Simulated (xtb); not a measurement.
xtb input:

```bash
xtb mol.xyz --gfn 2 --sp --chrg 0 --uhf 1
```
mol.xyz:
```
16

C     -2.53033039    -0.84647831    -0.32025296
C     -1.22528358    -0.15456435    -0.07378244
C     -1.10848994     1.15304025     0.34301818
C      0.08400095     1.78343607     0.56707496
C      1.23696022     1.02861443     0.35113275
C      1.09796669    -0.29431631    -0.07085042
C      2.29530530    -1.16748652    -0.32310942
N     -0.09681633    -0.85451503    -0.27263856
H     -3.37012242    -0.18366538    -0.11846055
H     -2.58545313    -1.18574829    -1.35644026
H     -2.61244851    -1.73031464     0.31510194
H      0.14332641     2.81431992     0.89499387
H      2.21884038     1.45718536     0.50702627
H      2.29517450    -1.51958759    -1.35604997
H      3.22649201    -0.63420388    -0.13526003
H      2.26112963    -2.04985174     0.31817448
```

### Question
Predict the final energy.

### Answer
-21.89058 Eh (GFN2-xTB).
